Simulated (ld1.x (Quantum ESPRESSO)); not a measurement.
**PBE PAW dataset for Po (Z = 84), scalar-relativistic all-electron reference.**

ld1.x (Quantum ESPRESSO) 7.5 was run on this input:

```
&input
   title='Po', zed=84., rel=1, dft='PBE', iswitch=3,
   config='[Xe] 4f14 5d10 6s2 6p2',
   nld=3, rlderiv=2.15, eminld=-6.0, emaxld=5.0, deld=0.02
 /
 &inputp
   pseudotype=3, lpaw=.true., tm=.true., lloc=-1, rcloc=1.45,
   nlcc=.true., new_core_ps=.true., rcore=1.40,
   which_augfun='PSQ', rmatch_augfun_nc=.true.,
   file_pseudopw='Po.UPF', file_wfcaegen='ae.wfc', file_wfcncgen='nc.wfc', file_beta='beta', file_chi='chi', file_wfcusgen='us.wfc'
 /
6
6S  1  0   2.00   0.00  1.15  1.50  0.0
6S  1  0   0.00  -2.10  1.15  1.50  0.0
6P  2  1   2.00   0.00  1.45  1.75  0.0
6P  2  1   0.00   1.85  1.45  1.75  0.0
5D  3  2  10.00   0.00  1.65  1.95  0.0
5D  3  2   0.00  -3.45  1.65  1.95  0.0
 &test
   configts(1)='5d10 6s2 6p2'
 /
```

Command:

```bash
ld1.x < Po.in > Po.out
```

Resulting log (shortened: banner, matrices, multipoles, cross overlaps and the repeated all-electron block are left out):

```
[... start of the log left out ...]
       Setting wfc to zero for this iteration
       (This warning will only be printed once per wavefunction)

       Zero norm: self consistency problem; state:  2 (l=  0, j=0.0)

       Warning: n=2, l=1 expected 0 nodes, found 1
       Setting wfc to zero for this iteration
       (This warning will only be printed once per wavefunction)

       Zero norm: self consistency problem; state:  3 (l=  1, j=0.0)

       Warning: n=3, l=2 expected 0 nodes, found 1
       Setting wfc to zero for this iteration
       (This warning will only be printed once per wavefunction)

       Zero norm: self consistency problem; state:  2 (l=  0, j=0.0)
       Zero norm: self consistency problem; state:  3 (l=  1, j=0.0)
       Zero norm: self consistency problem; state:  1 (l=  2, j=0.0)
       Zero norm: self consistency problem; state:  2 (l=  0, j=0.0)
       Zero norm: self consistency problem; state:  3 (l=  1, j=0.0)
       Zero norm: self consistency problem; state:  1 (l=  2, j=0.0)
       Zero norm: self consistency problem; state:  2 (l=  0, j=0.0)
       Zero norm: self consistency problem; state:  3 (l=  1, j=0.0)
       Zero norm: self consistency problem; state:  1 (l=  2, j=0.0)
       Zero norm: self consistency problem; state:  2 (l=  0, j=0.0)
       Zero norm: self consistency problem; state:  3 (l=  1, j=0.0)
       Zero norm: self consistency problem; state:  1 (l=  2, j=0.0)
       Zero norm: self consistency problem; state:  2 (l=  0, j=0.0)
       Zero norm: self consistency problem; state:  3 (l=  1, j=0.0)

 %%%%%%%%%%%%%%%%%%%%%%%%%%%%%%%%%%%%%%%%%%%%%%%%%%%%%%%%%%%%%%%%%%%%%%%%%%%%%%
     Error in routine run_pseudo (1):
     Errors in PS-KS equation
 %%%%%%%%%%%%%%%%%%%%%%%%%%%%%%%%%%%%%%%%%%%%%%%%%%%%%%%%%%%%%%%%%%%%%%%%%%%%%%

     stopping ...
```

The run stopped because the pseudo-atom solver did not find the valence states with the expected number of nodes, which is the usual sign of a ghost state.

The run took about 1.2 s on one core of a shared server CPU.
